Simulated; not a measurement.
The same path of C$_{2}$H$_{7}$AlO$_{2}$ (12 atoms, charge 0, multiplicity 1) was run twice with different band settings. Lost on the way: Al1–C2, C4–H5. Made: Al1–C4, C2–H5.

All numbers below come from RKS BHLYP-D4/def2-SVP.

Relaxed end points:

```xyz
12
Properties=species:S:1:pos:R:3
Al -0.167 0.378 0.813
C 1.490 -0.561 1.156
O -0.942 0.370 -0.684
C -0.837 -0.127 -1.967
H 0.060 -0.747 -2.112
O -0.897 1.258 2.055
H 2.298 -0.192 0.513
H 1.393 -1.633 0.955
H 1.808 -0.440 2.195
H -1.706 -0.746 -2.220
H -0.794 0.688 -2.700
H -1.706 1.753 1.997
```

```xyz
12
Properties=species:S:1:pos:R:3
Al -1.073 0.509 0.160
C 1.615 -0.576 0.565
O -0.638 1.104 -1.376
C -1.282 -0.223 -1.549
H 1.298 0.043 -0.281
O -1.259 0.925 1.765
H 2.608 -0.246 0.877
H 1.650 -1.620 0.252
H 0.943 -0.479 1.423
H -2.207 -0.166 -2.126
H -0.609 -0.964 -1.988
H -1.045 1.694 2.279
```

Common settings: movable images 5; climbing image yes; optimiser quadratic models (default); start path through a guess of the saddle point; force threshold 0.05 eV/Å; iteration limit 60; end points relaxed.

| run | spring |
| --- | --- |
| 1 | 5.0 eV/Å² |
| 2 | 0.1 eV/Å² |

(1) What does each run give, and how far can it be trusted?

Answers

(1) Run 1: converged after 31 iterations, highest image 3.768 eV above the first end. Neighbouring images differ by up to 3.3 eV, so the band resolves the path poorly. A vibrational analysis at the climbing image gives 2 clearly imaginary modes (1490i, 69i cm⁻¹): a point of higher order, so a lower path passes nearby.
Run 2: converged after 42 iterations, highest image 3.840 eV above the first end. Neighbouring images differ by up to 3.5 eV, so the band resolves the path poorly. The order of the stationary point at the top wasn't checked.
The orbitals stay closed-shell, which can raise the energy where a bond breaks towards radicals; this wasn't checked here.

Wall times: BHLYP-D4/def2-SVP relaxation (2 runs, 12 atoms), 40 to 51 s each; BHLYP-D4/def2-SVP vibrational analysis, 2.4 min; BHLYP-D4/def2-SVP path search (2 runs, 12 atoms), 7.6 to 10 min each. They ran on 2 threads of Arm Neoverse V1. Launch command: `dft run input.yaml --threads 2 --pin off --max-ram 3072MiB --backend cpu --events-out ev --progress --plain --runs-dir out`. This isn't a like-for-like benchmark. The hosts were shared, so the times are rough. The program was a development build.
